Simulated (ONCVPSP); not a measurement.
## Cf: ONCV pseudisation with LDA (Perdew-Wang 92), scalar-relativistic reference atom.

```json
{"Element": "Cf", "Generator": "ONCVPSP 4.0.1", "Type": "optimised norm-conserving Vanderbilt (ONCV)", "Functional": "LDA (Perdew-Wang 92)", "Relativity": "scalar-relativistic", "Frozen core": "[Xe] 4f14 5d10", "Valence charge": "20", "Reference configuration": "5f10 6s2 6p6 7s2", "Partial waves": "6s+7s: rc 2.45 bohr, ncon 4, nbas 7, qcut 5.2 1/bohr, 2 projectors; 6p: rc 1.90 bohr, ncon 4, nbas 8, qcut 4 1/bohr, 1 projector; d scattering state at 0.04 Ha: rc 2.05 bohr, ncon 3, nbas 7, qcut 4.5 1/bohr, 2 projectors, debl 3.8 Ha; 5f: rc 1.10 bohr, ncon 4, nbas 8, qcut 9.3 1/bohr, 3 projectors, debl 0.7 Ha", "Local potential": "polynomial inside 0.70 bohr (lpopt 5, dvloc0 -1 Ha)", "Core correction": "none"}
```

In the d channel the program set the typed energies aside and used 0.050, 3.850 Ha.

- Cutoffs needed: 213 Ha and 243 Ha (the cutoffs (Ha) at which the residual kinetic energy of the hardest occupied pseudo-wave falls to 1 and 0.1 mHa per electron)
- Ghost test: ghosts flagged at negative energy: s at -881.6 eV, s at -49.8 eV, p at -606.2 eV, d at -192.4 eV, f at -85.1 eV; GHOST(+) flags only above 600 eV; a true bound ghost makes a file unfit for plane-wave use
- Configuration tests: 1 of 4 tests not solved or not reliable

Timing: the ONCVPSP run behind this needed 4.8 s of wall time on one thread (processor not recorded).
